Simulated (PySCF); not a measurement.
Compound: cyclo-(H2GeCH2)2, C2H8Ge2.
Z-matrix (Å and degrees, PBE0-D3(BJ)/def2-SVP geometry), rows numbered from 1:
```
Ge
H   1  1.5425
H   1  1.5426  2  109.39
C   1  1.9835  2  113.77  3  -129.14
Ge  4  1.9835  1   89.46  2  -115.35
H   5  1.5422  4  114.00  1   115.67
H   5  1.5425  4  113.90  1  -117.72
C   1  1.9832  2  113.74  3   129.03
H   4  1.0998  1  114.25  2   128.26
H   4  1.0989  1  114.87  2     2.19
H   8  1.0996  1  114.37  2  -128.02
H   8  1.0994  1  114.63  2    -1.80
```

The closed-shell ground state was solved at several levels (PySCF, density fitting, gas phase). Relativistic effects, spin–orbit coupling among them, are left out although an element past zinc is present.

```csv
level,basis functions,total energy (Eh),HOMO (eV),LUMO (eV),gap (eV),dipole (D)
B3LYP/pcSseg-1 (pcSseg-2 on Ge),200,-4235.1894,-7.34,-0.20,7.14,0.02
CAM-B3LYP/def2-SVPD,180,-4234.6189,-8.83,0.76,9.59,0.02
PBE0/pcSseg-1 (pcSseg-2 on Ge),200,-4234.4573,-7.55,0.02,7.57,0.02
PBE/pcSseg-1 (pcSseg-2 on Ge),200,-4234.3448,-6.43,-0.74,5.69,0.02
```

Task: Estimate the row for PBE/pcJ-1 (pcSseg-1 on Ge), a basis of 216 functions; the other rows only guide the guess.

Result: Total energy -4233.8480 Eh, HOMO -6.48 eV, LUMO -0.52 eV, gap 5.96 eV, dipole 0.02 D.

Task: Over all these levels, which gives the widest orbital gap and which the narrowest?

Result: CAM-B3LYP/def2-SVPD (range-separated hybrid) has the widest, 9.59 eV, and PBE/pcSseg-1 (pcSseg-2 on Ge) (GGA) the narrowest, 5.69 eV. Functional and basis both differ between the two, so the spread mixes both effects.

Task: In the pcSseg-1 (pcSseg-2 on Ge) basis, how does the gap go with the fixed share of exact exchange?

Result: PBE (0 %) 5.69 eV; B3LYP (20 %) 7.14 eV; PBE0 (25 %) 7.57 eV. Each rise in the share widens the gap here.

Task: How far do the dipole and the HOMO energy spread over the levels?

Result: The dipole runs from 0.02 to 0.02 D (mean 0.02 D) and the HOMO from -8.83 to -6.43 eV.

One conformer stands for the species.

Wall-clock times with 12 atoms in the input: B3LYP/pcSseg-1 Ge:pcSseg-2 NMR shielding, 62 s; PBE/pcJ-1 Ge:pcSseg-1 indirect spin-spin coupling, 74 s; PBE/pcSseg-1 Ge:pcSseg-2 NMR shielding, 97 s; PBE0/pcSseg-1 Ge:pcSseg-2 NMR shielding, 99 s; TDDFT CAM-B3LYP/def2-SVPD, 4.3 min. They ran on one thread of Intel Xeon at 2.5 GHz. The times give a sense of scale, and aren't a controlled comparison. The hosts were shared, so the times are rough.
